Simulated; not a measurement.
ZnMe(iPr) (C4H10Zn). The state is a singlet with charge 0. Geometry PBE-D4/def2-SVP.

```xyz
15

C     0.863    2.500   -1.567
C    -0.068   -0.930    0.102
C    -1.587   -1.093    0.256
C     0.661   -1.129    1.438
Zn    0.400    0.795   -0.736
H     1.964    2.628   -1.639
H     0.465    3.356   -0.983
H     0.450    2.574   -2.595
H     0.293   -1.712   -0.608
H    -2.125   -1.015   -0.712
H    -2.022   -0.326    0.934
H    -1.851   -2.084    0.695
H     0.423   -2.120    1.891
H     1.765   -1.078    1.334
H     0.368   -0.364    2.191
```

LC-ωPBE has ω = 0.4 bohr⁻¹. Another isomer (singlet) lies 0.11 eV lower at PBE0-D4/def2-TZVP; other spin states weren't run for this one.

Task: Estimate the orbital energies around the gap (eV) with PBE-D4/def2-SVP, PBE-D4/def2-TZVP, r2SCAN-D4/def2-TZVP, LC-ωPBE/def2-TZVP, ωB97X-V/def2-TZVP.

Result: 
| orbital | PBE-D4/def2-SVP | PBE-D4/def2-TZVP | r2SCAN-D4/def2-TZVP | LC-ωPBE/def2-TZVP | ωB97X-V/def2-TZVP |
| --- | --- | --- | --- | --- | --- |
| HOMO−5 | -8.83 | -8.97 | -9.31 | -13.36 | -13.00 |
| HOMO−4 | -8.74 | -8.87 | -9.22 | -13.27 | -12.91 |
| HOMO−3 | -7.84 | -7.93 | -8.22 | -12.09 | -11.74 |
| HOMO−2 | -7.65 | -7.77 | -8.05 | -11.91 | -11.58 |
| HOMO−1 | -7.04 | -7.19 | -7.38 | -11.24 | -10.85 |
| HOMO | -5.28 | -5.43 | -5.61 | -9.14 | -8.77 |
| LUMO | -0.31 | -0.72 | -0.38 | 1.85 | 1.67 |
| LUMO+1 | 0.48 | -0.66 | -0.33 | 1.93 | 1.74 |
| LUMO+2 | 0.52 | -0.50 | -0.07 | 2.06 | 1.86 |
| LUMO+3 | 1.59 | 0.79 | 1.56 | 3.43 | 3.26 |
| LUMO+4 | 2.42 | 1.65 | 2.41 | 4.54 | 4.35 |
| LUMO+5 | 2.54 | 1.82 | 2.59 | 4.71 | 4.54 |

Wall-clock times with 15 atoms in the input: PBE-D4/def2-SVP single point, 1.4 s; PBE-D4/def2-TZVP single point, 2.4 s; LC-wPBE/def2-TZVP single point, 2.8 s; r2SCAN-D4/def2-TZVP single point, 3.9 s; wB97X-V/def2-TZVP single point, 8 s. They ran on 4 threads of AMD EPYC 7B13. Launch command: `dft run in.yaml --threads 4 --pin off --events-out ev --progress --plain --max-ram 4787MiB`. This isn't a like-for-like benchmark. The hosts were shared, and the program was a development build.
